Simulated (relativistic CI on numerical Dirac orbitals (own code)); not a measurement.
Method of calculation: Dirac-Coulomb-Breit CI, orbitals from a KLI potential per configuration, a model potential for QED, unscaled Slater integrals (own radial code, finite nucleus).

The strongest absorption lines from the ground level of an ion, among the configurations computed and to levels below about 3590 eV (vacuum wavelength in nm, gf): 0.35672 (2.9), 0.35789 (5.3), 0.35791 (4.9), 0.35944 (0.6), 0.35963 (1.8), 0.38519 (0.54), 0.38926 (0.97), 1.8907 (0.7).

Question: Which ion is it?
A. Es⁷²⁺
B. Ac⁶²⁺
C. Au⁵²⁺
D. Ac⁶⁴⁺

Answer: B. Ac⁶²⁺ has 27 electrons and the ground level 3s²3p⁶3d⁹ ²D5/2; the strongest line goes to 3s²3p⁶3d⁸4f ²F°7/2. The pattern of lines fixes the number of electrons, and along that sequence the line energies rise steadily with the charge (about as its square where n changes within one kind of shell, about linearly where n is kept but much faster in heavy ions where fine structure, which grows about as Z⁴, sets the gap, and irregularly where shells cross), which fixes Z. Configurations outside the model, such as inner-shell arrays, can give stronger lines. At this charge energies of transitions that change n are usually good to better than 1 %, and those within a shell (Δn = 0) to a few per cent.

LS names give the leading component of a level, which can be under half, so a name can repeat, a term be missing and a line seem to break the LS rules.

Timing: the run behind this took 0.72 s of wall time on one thread (processor not recorded).
